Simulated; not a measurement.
Species: Rf. Configuration: [Rn] 5f14 6d2 7s2. All-electron calculation, Dirac Kohn-Sham, BLYP, spin-unpolarised, spherical densities, point nucleus; open shells fill j = l - 1/2 first. Program: a radial shooting solver on a logarithmic mesh with Libxc functionals.

Normalised radial functions P(r) = r R(r) (large component), r in bohr:

```
   r/bohr * 6p3/2, o 7s1/2 (the largest magnitude, 0.926, reaches the edge; | marks zero, & curves that meet)
 0.001485                             *o
 0.002045                             *o
 0.002817                             *o
 0.003879                             |&
 0.005342                             |&
 0.007356                             |o*
  0.01013                             o *
  0.01395                             o   *
  0.01921                            o|    *
  0.02646                           o |    *
  0.03644                           o |   *
  0.05018                             o*
   0.0691                         *   | o
  0.09516                      *      |  o
    0.131                          *  o
   0.1805                          o  |     *
   0.2485                          o  |         *
   0.3422                            *|  o
   0.4713               *             |    o
   0.6491                     *     o |
   0.8939                    o        |            *
    1.231                         o   |                          *
    1.695                             |       o               *
    2.334                             |            *   o
    3.215                             |   *            o
    4.427                             |*          o
    6.097                             *    o
    8.396                             *o
    11.56                             &
```

6p3/2: eigenvalue -28.307 eV, 4 radial nodes at r = 0.0534, 0.149, 0.335, 0.736 bohr, <r> = 1.55 bohr, 90 % of the charge inside 2.25 bohr. 7s1/2: eigenvalue -5.550 eV, 6 radial nodes at r = 0.0120, 0.0514, 0.133, 0.288, 0.597, 1.37 bohr, <r> = 3.31 bohr, 90 % of the charge inside 4.91 bohr.

Cost: the calculation behind this took 0.28 s (wall time) on one thread (processor not recorded).
